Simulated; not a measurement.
Species: Fm27+. Configuration: [Xe] 4f14 5d5. Calculated with a radial shooting solver on a logarithmic mesh with Libxc functionals: scalar-relativistic Kohn-Sham, LDA (Slater exchange, VWN5 correlation), spin-polarised, spherical densities, finite nucleus; open shells are filled with parallel spins first (spin-orbit coupling, left out, can overturn this in heavy ions); Fermi nuclear charge, rms radius 5.89 fm (estimated from 0.836 A^(1/3) + 0.57 fm).

Unscreened Slater integrals over Kohn-Sham orbitals (cm^-1). They are taken over the spin-up orbitals.

F0(5d,5d): 299990
F2(5d,5d): 159330
F4(5d,5d): 110360
F0(5d,5p): 311960
F2(5d,5p): 165210
G1(5d,5p): 208160
G3(5d,5p): 132850
F0(5d,5s): 324530
G2(5d,5s): 149590
F0(5d,4f): 374020
F2(5d,4f): 112910
F4(5d,4f): 57266
G1(5d,4f): 32127
G3(5d,4f): 34720
G5(5d,4f): 29471
F0(5p,5p): 326220
F2(5p,5p): 175770
F0(5p,5s): 341430
G1(5p,5s): 224110
F0(5p,4f): 399130
F2(5p,4f): 130130
G2(5p,4f): 38923
G4(5p,4f): 36695
F0(5s,5s): 360310
F0(5s,4f): 432160
G3(5s,4f): 50082
F0(4f,4f): 663280
F2(4f,4f): 346870
F4(4f,4f): 225190
F6(4f,4f): 164360

Derived for the open shells (J is the average intra-shell exchange parameter used in DFT+U). 5d: Racah B = F2/49 - 5 F4/441 = 2000 cm^-1, C = 35 F4/441 = 8758 cm^-1, C/B = 4.38, F4/F2 = 0.693, J = (F2 + F4)/14 = 19260 cm^-1.

Time and hardware: the run behind this took 0.24 s of wall time on one thread (processor not recorded).
